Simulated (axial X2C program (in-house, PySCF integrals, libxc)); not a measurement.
**TsCl⁻: from the spin-free to the two-component result**

Computed with an in-house relativistic program for diatomic molecules. Spin-free means the one-electron spin-free X2C Hamiltonian; two-component (2c) means X2C with spin–orbit coupling and atomic mean-field two-electron Coulomb terms, the Gaunt term switched off, so the difference of the two also holds small scalar two-electron terms. Basis: Ts dyall-av2z [13s15p11d6f], Cl dyall-av2z [7s7p2d] (cores contracted in-house); Gaussian nuclei, density fitting, unrestricted open shells. Masses: Ts 294 u (mass number), Cl 34.969 u.

Spin-free state: M_S = 1/2, Λ = 0 (beyond evenly filled blocks: σα); fragments Ts + Cl-.

```csv
level,Re (Å),ωe (cm⁻¹),De (eV),μ (D)
PBE0,3.010,165.3,1.321,-5.91
HF,3.099,147.5,0.740,-8.00
MP2,2.974,184.2,1.136,n/a
TPSSh,3.028,160.0,1.390,-5.75
M06,3.061,155.5,1.201,-6.26
```

Correlated methods: 25 electrons correlated (number of frozen shells: Ts 6 s, 5 p, 3 d, 2 f; Cl 2 s, 1 p), 151 virtual spin orbitals or spinors in MP2.

Dipoles are positive if Cl is the positive end and refer to the centre of mass.

Two-component determinant lowest at the distance of the search:

Ω = 1/2 (⟨Sz⟩ = 0.23, ⟨Lz⟩ = 0.27 at HF); fragments Ts + Cl-.

| level | Re (Å) | ωe (cm⁻¹) | De (eV) | μ (D) |
| --- | --- | --- | --- | --- |
| PBE0 | 3.101 | 144.8 | 0.815 | -7.12 |
| HF | 3.270 | 112.9 | 0.533 | -9.24 |
| MP2 | 3.124 | 139.7 | 0.725 | n/a |
| TPSSh | 3.103 | 144.6 | 0.832 | -6.81 |
| M06 | 3.144 | 143.4 | 0.947 | -7.62 |

**Question.** From the two tables, how do the constants change at the MP2 level (2c against spin-free)?

**Answer.** At the MP2 level Re goes up by 0.150 Å and ωe decreases by 44.5 cm⁻¹; De changes by -0.411 eV.

Occupations by symmetry block were frozen at the best pattern of an incomplete PBE0 search. Dissociation energies refer to the lowest single-determinant-based atoms at the same level and basis. Density functionals use the spin component along the axis (collinear). Without a current term, density functionals place determinants with orbital angular momentum somewhat too high. The highest occupied level of some functionals is positive through self-interaction error; at Hartree–Fock it is bound. Hartree–Fock gets electron affinities wrong, so its lowest charge split need not be the true one.

Timing: 10 timed runs behind this (inputs of 2 atoms) needed 6.2 to 16 s of wall time each (median 11 s), on one thread of Arm Neoverse V1. The hosts were shared with other jobs.
